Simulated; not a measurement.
Question: Species: Po26+. Configuration: [Kr] 4d10 4f12 (the NIST ground configuration). Method: scalar-relativistic Kohn-Sham, LB94 model potential, spin-polarised, spherical densities, finite nucleus; open shells are filled with parallel spins first (spin-orbit coupling, left out, can overturn this in heavy ions); Fermi nuclear charge, rms radius 5.5628 fm; computed with a radial shooting solver on a logarithmic mesh with Libxc functionals. Some entries of the table are withheld. Estimate them.

orbital  occ.  eigenvalue (hartree)  <1/r> (bohr^-1)
1s down     1             -3464.751            105.3
1s up       1             -3464.751            105.3
2s down     1             -649.0017            24.76
2s up       1             -648.9992            24.76
2p down     3             -558.1935            21.59
2p up       3             -558.1914            21.59
3s up       1             -178.4789            9.179
3s down     1             -178.4696            9.181
3p up       3             -152.5942            8.268
3p down     3             -152.5817            8.270
3d up       5             -126.9778            7.750
3d down     5             -126.9706            7.752
4s up       1                   (1)            4.010
4s down     1                   (2)            4.009
4p up       3             -52.93004            3.611
4p down     3             -52.83328            3.608
4d up       5             -43.25349            3.289
4d down     5             -43.15965            3.287
4f up       7             -32.69975              (3)
4f down     5             -32.61026              (4)

Answer: 
(1) 4s up eigenvalue (hartree): -61.52421
(2) 4s down eigenvalue (hartree): -61.42238
(3) 4f up <1/r> (bohr^-1): 2.986
(4) 4f down <1/r> (bohr^-1): 2.985

The calculation behind this took 0.18 s on one thread (processor not recorded).
